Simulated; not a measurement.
A set of 12 reactions (group exchange), with CCSD(T)/CBS values in kJ/mol:

```csv
reaction,ΔE
`[Cl][In]([Cl])[SeH]` + `[SiH3][SeH]` → `[SeH][SiH2][SeH]` + `[Cl][InH][Cl]`,41.2
`O[SiH2]BO[SiH3]` + `N=CF` → `[SiH3]BO[SiH3]` + `N=C(O)F`,94.6
`CB[CH](F)[AlH2]` + `CN(C)C` → `CN(C)[CH2][AlH2]` + `CBCF`,25.7
`OC(F)(F)N[SiH3]` + `FC1CO1` → `F[C@H]1O[C@H]1[SiH3]` + `NC(O)(F)F`,56.6
`CSB(N)F` + `[OH][GaH][OH]` → `[CH3][Ga]([OH])[OH]` + `NB(F)S`,-53.0
`N[Si](F)(Cl)Br` + `CC(C)N` → `C[Si](F)(Cl)Br` + `CC(N)N`,72.9
`[CH3][Ga]([F])[I]` + `FC[SiH2]F` → `CC(F)[SiH2]F` + `[F][GaH][I]`,35.8
`[CH3][AlH][Se]C` + `[CH3][GeH3]` → `[CH3][GeH2][Se]C` + `[CH3][AlH2]`,66.4
`[SiH3]C[AsH2]` + `CCSC` → `C[AsH]C[SiH3]` + `CCS`,-19.0
`N[CH2][Zn][F]` + CH₄ → `C[CH2][Zn][F]` + NH₃,-40.4
`O[SiH2]CS` + `COCC(=O)O` → `COC[SiH2]O` + `O=C(O)CS`,24.2
`BB(C)C` + `B[SiH2]CF` → `B[SiH](B)CF` + `CBC`,1.9
```

Gas-phase electronic energies from the program, PBE0-D4/def2-TZVP geometries. CCSD(T)/CBS adds triple-zeta CCSD(T) − MP2 to the extrapolated MP2 energy (def2 sets, frozen cores). This one scheme is used for every species. DFT in def2-TZVPP. B3LYP here is the variant with VWN-RPA as its local correlation; programs differ in this. Elements past krypton have def2 core potentials. For As, Br, Ga, Ge, I, In, Se outer-core shells are correlated without core-valence functions, which leaves a few kJ/mol of doubt a bond. Scalar relativity is left out up to krypton. Each species was taken in one conformer, which may not be the lowest.

Give the mean, mean absolute and largest difference (level minus CCSD(T)/CBS, kJ/mol) for: PBE-D4, r2SCAN-D4, PBE0-D4, ωB97M-V, B2PLYP, r2SCAN, PBE0, B3LYP, HF/def2-TZVPP, CCSD/def2-TZVPP, CCSD(T)/def2-TZVPP, HF/def2-QZVPP, MP2/def2-QZVPP, HF/CBS(def2). (Estimate.)

The calculation gave: 
```csv
level,mean,mean absolute,largest
PBE-D4,-1.9,7.5,-23.1
r2SCAN-D4,-0.6,5.1,-18.5
PBE0-D4,-1.7,5.4,-21.6
ωB97M-V,-1.0,3.4,-10.9
B2PLYP,-0.4,2.6,-7.2
r2SCAN,-0.6,5.1,-18.7
PBE0,-1.6,5.2,-21.9
B3LYP,-0.8,3.9,-10.2
HF/def2-TZVPP,-1.9,8.8,-45.7
CCSD/def2-TZVPP,-1.5,2.2,-8.7
CCSD(T)/def2-TZVPP,-1.3,1.6,-6.3
HF/def2-QZVPP,-1.3,8.9,-45.4
MP2/def2-QZVPP,0.7,1.9,3.2
HF/CBS(def2),-1.2,8.9,-45.3
```

The largest T1 diagnostic in the set is 0.015, for `N[CH2][Zn][F]` (customary mark 0.02).

CCSD(T)/CBS is a level of theory with its own doubt, and the functionals carry their triple-zeta basis error, so these figures describe this set and don't rank the functionals.

Wall times of runs on species here (4 to 15 atoms): PBE-D4/def2-TZVPP single point (48 runs), 0.3 to 5.5 s each on 2 to 4 threads; r2SCAN-D4/def2-TZVPP single point (48 runs), 0.6 to 11 s each on 2 to 4 threads; wB97M-V/def2-TZVPP single point (48 runs), 0.9 to 26 s each on 2 to 4 threads; CCSD(T)/def2-QZVPP single point (5 runs), 4.8 s to 6.2 min each on 2 threads, plus one NVIDIA H100 GPU for one of the runs; PBE0-D4/def2-TZVP relaxation (48 runs), 0.85 s to 2 min each on 2 to 4 threads; PBE0-D4/def2-TZVP vibrational analysis (38 runs), 1.7 s to 7.1 min each on 2 to 4 threads. They ran on various AMD EPYC, Arm Neoverse and Intel Xeon processors (where recorded). Some hosts and some GPUs were shared, and the program was a development build.
